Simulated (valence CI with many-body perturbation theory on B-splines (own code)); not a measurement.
**Sensitivity of CI+MBPT for Cn LXXXII**

Computed by valence CI with perturbative core correlation (CI+MBPT): three valence electrons over a frozen Dirac-Fock core [Ar] 3d10, radial functions for each j: 6 s, 6 p, 5 d, 3 f, 1 g, with the one-electron correlation potential Σ1, the two-electron term Σ2, the three-electron term Σ3, Breit, model QED; selected CI, second order for the rest, scaled by the run's own slope (own B-spline code, finite nucleus).

No measured spectrum was set against this ion. As an estimate, large intervals hold to a few tenths of a per cent, small ones and those within an open d or f shell to about a per cent. The start configuration was taken from a lighter ion of the sequence.

The reference run has the lowest level (4s^2 4p1/2) J=1/2 and an ionisation energy of 7767.40 eV. Its largest variational space holds 2791 state functions.

Levels are named by their leading jj configuration (3d3/2^4 stands for four electrons in 3d with j = 3/2), which in mixed levels can hold well under half, so a name can repeat and another be missing. Letters in brackets count levels of one name in rising energy.

Changed runs:
A. correlating orbitals by l 3 3 3 2 1 → 4 4 3 0 0; selection threshold (hartree) 2e-08 → 2e-07
B. scale of Σ1 1 → 0.9
C. cutoff of virtual states (hartree) 25088 → 47040
D. highest l in the core sums 6 → 1 (bad on purpose)

Excitation energies of the reference run in cm⁻¹, and shifts in cm⁻¹:

| Level | Reference | A | B | C | D |
| --- | --- | --- | --- | --- | --- |
| (4s 4p1/2^2) J=1/2 | 1699770 | +94 | +263 | -7.8 | +2461 |
| (4s^2 4p3/2) J=3/2 | 7780860 | +115 | -740 | +56 | -6855 |
| (4s 4p1/2 4p3/2) J=3/2 [a] | 9264230 | -366 | -475 | +48 | -9501 |
| (4s 4p1/2 4p3/2) J=5/2 | 9395600 | +81 | -477 | +48 | -6487 |
| (4s 4p1/2 4p3/2) J=3/2 [b] | 9552620 | +387 | -471 | +49 | -1979 |
| (4s 4p1/2 4p3/2) J=1/2 | 9578370 | +391 | -479 | +48 | +1229 |
| (4s^2 4d3/2) J=3/2 | 10270400 | +1329 | -341 | +67 | +6674 |
| (4p1/2^2 4p3/2) J=3/2 | 11246000 | +142 | -209 | +41 | +1748 |
| (4s 4p1/2 4d3/2) J=3/2 [a] | 11625600 | +116 | -68 | +60 | -3029 |
| (4s^2 4d5/2) J=5/2 | 11638400 | +1232 | -581 | +70 | +2163 |
| (4s 4p1/2 4d3/2) J=5/2 | 11755500 | +719 | -68 | +61 | -573 |
| (4s 4p1/2 4d3/2) J=1/2 | 11943700 | +1354 | -71 | +61 | +7857 |
| Ionisation energy (eV) | 7767.40 | -0.05 | -0.28 | +0.0086 | -2.39 |

Cost: 5 timed runs behind this took 11 to 24 s of wall time each (median 22 s), on one thread of Arm Neoverse V1. The hosts were shared, so the times are rough.
